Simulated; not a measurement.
Bi I, 83 electrons, occupied as [Hg] 6p3 (the NIST ground configuration).

Method: Dirac Kohn-Sham, LDA (Slater exchange, VWN5 correlation), spin-unpolarised, spherical densities, finite nucleus; open shells fill j = l - 1/2 first; Fermi nuclear charge, rms radius 5.5211 fm; computed with a radial shooting solver on a logarithmic mesh with Libxc functionals.

Energy parts (eV):
part                       energy
total                  -586771.91
kinetic                 685154.82
electron-nucleus      -1487239.50
Hartree                 225843.08
exchange-correlation    -10530.31

Orbitals (lengths in bohr, moments of r in powers of bohr; r(max) is where P^2 peaks):
orbital  occ.  eigenvalue (eV)    r(max)
1s1/2       2        -90380.16  0.009669
2s1/2       2        -16226.61   0.05647
2p1/2       2        -15602.95   0.04119
2p3/2       4        -13286.01   0.04903
3s1/2       2        -3915.420    0.1589
3p1/2       2        -3631.028    0.1478
3p3/2       4        -3112.384    0.1637
3d3/2       4        -2641.542    0.1268
3d5/2       6        -2531.477    0.1312
4s1/2       2        -897.0720    0.3566
4p1/2       2        -773.0882    0.3537
4p3/2       4        -645.0161    0.3858
4d3/2       4        -442.1372    0.3763
4d5/2       6        -418.2251    0.3860
4f5/2       6        -154.6243    0.3394
4f7/2       8        -149.1293    0.3438
5s1/2       2        -156.5257    0.7711
5p1/2       2        -113.3111    0.8059
5p3/2       4         -88.4201    0.8827
5d3/2       4         -28.1144     1.017
5d5/2       6         -25.1027     1.048
6s1/2       2         -14.1077     1.874
6p1/2       2          -5.7903     2.236
6p3/2       1          -3.8954     2.575
7s1/2       0          -0.5560     6.081

The highest occupied level is 6p3/2 at -3.895 eV. The density falls to 0.001 e/bohr^3 at r = 4.70 bohr. Summed over all electrons, <r^2> = 73.63 bohr^2, which gives a Langevin (diamagnetic) susceptibility term of -58.3 x 10^-6 cm^3/mol. The electron density at the nucleus is 2.957e+06 e/bohr^3.

The calculation behind this took 0.26 s (wall time) on one thread (processor not recorded).
